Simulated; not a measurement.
Removal energies from the moscovium ion Mc24+, [Hg] 5f(5/2: 6, 7/2: 5), by Delta-SCF beside the eigenvalue of the level emptied. All-electron calculation, Dirac Kohn-Sham, BLYP, spin-unpolarised, spherical densities, finite nucleus; Fermi nuclear charge, rms radius of each element as measured or else 0.836 A^(1/3) + 0.57 fm. Program: a radial shooting solver on a logarithmic mesh with Libxc functionals. Sub-shells are occupied by j as written (lower j first in brackets).

removed from                                  final configuration  Delta-SCF (eV)  -eigenvalue (eV)
5f7/2                                     [Hg] 5f(5/2: 6, 7/2: 4)          637.24            619.37
5f5/2                                     [Hg] 5f(5/2: 5, 7/2: 5)          646.95            628.84
6s1/2                       [Xe] 4f14 5d10 5f(5/2: 6, 7/2: 5) 6s1          674.91            660.62
5d5/2         [Xe] 4f14 5d(3/2: 4, 5/2: 5) 5f(5/2: 6, 7/2: 5) 6s2          853.40            834.25

Run times: 5 timed runs behind this needed 0.13 s of wall time each, on one thread (processor not recorded).
